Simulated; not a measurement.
Fm XV, 86 electrons, occupied as [Hg] 5f5 6p1.

Method: non-relativistic Kohn-Sham, PBE, spin-polarised, spherical densities, point nucleus; open shells are filled with parallel spins first (spin-orbit coupling, left out, can overturn this in heavy ions); relativity is left out, which matters for an element this heavy; computed with a radial shooting solver on a logarithmic mesh with Libxc functionals.

Energy parts (Ry):
part                        energy
total                  -62458.9743
kinetic                 62448.5168
electron-nucleus      -146519.5313
Hartree                 22590.1283
exchange-correlation     -978.0881

Orbitals (lengths in bohr, moments of r in powers of bohr; r(90%) holds 90 % of the orbital's charge):
orbital  occ.  eigenvalue (Ry)      <r^2>   <1/r>  r(90%)
1s up       1        -8799.450  0.0003050   99.44  0.0268
1s down     1        -8799.445  0.0003050   99.44  0.0268
2s up       1        -1568.401   0.004655   23.66  0.0965
2s down     1        -1568.390   0.004654   23.66  0.0965
2p up       3        -1522.360   0.003410   23.72  0.0856
2p down     3        -1522.351   0.003410   23.72  0.0856
3s up       1        -420.6899    0.02768   9.391   0.227
3s down     1        -420.5801    0.02768   9.391   0.227
3p up       3        -397.7558    0.02514   9.361   0.219
3p down     3        -397.6535    0.02514   9.361   0.219
3d up       5        -354.8947    0.01887   9.321   0.196
3d down     5        -354.8181    0.01886   9.322   0.196
4s up       1        -124.8879     0.1205   4.330   0.465
4s down     1        -124.8421     0.1205   4.331   0.465
4p up       3        -113.9804     0.1199   4.259   0.467
4p down     3        -113.9314     0.1198   4.260   0.467
4d up       5        -93.56266     0.1164   4.122   0.468
4d down     5        -93.50513     0.1163   4.123   0.468
4f up       7        -65.05621     0.1038   3.918   0.457
4f down     7        -64.96905     0.1037   3.919   0.457
5s up       1        -42.03007     0.4732   2.095   0.913
5s down     1        -41.69241     0.4716   2.099   0.911
5p up       3        -37.49957     0.5034   2.015   0.946
5p down     3        -37.15375     0.5016   2.020   0.945
5d up       5        -29.37373     0.5797   1.846    1.03
5d down     5        -29.01292     0.5777   1.850    1.03
5f up       5        -19.28124     0.7870   1.541    1.23
5f down     0        -18.90420     0.7874   1.544    1.23
6s up       1        -18.65367      1.690   1.071    1.71
6s down     1        -18.33503      1.710   1.063    1.72
6p up       1        -16.90401      1.867   1.016    1.80
6p down     0        -16.60640      1.894   1.006    1.81
6d up       0        -13.87673      2.314  0.9102    2.01
6d down     0        -13.62703      2.359  0.8982    2.03
7s up       0        -10.67770      4.656  0.6488    2.80
7s down     0        -10.53907      4.716  0.6452    2.82

The highest occupied level is 6p up at -229.99 eV. The configuration is held as typed, so some empty levels lie below it. Spin moment in Bohr magnetons: 6. The spin density at the nucleus is -2.326 e/bohr^3 (1s -0.230, 2s -0.605, 3s -1.212, 4s -0.333, 5s -3.558, 6s 3.613).

The run behind this needed 0.24 s (wall time) on one thread (processor not recorded).
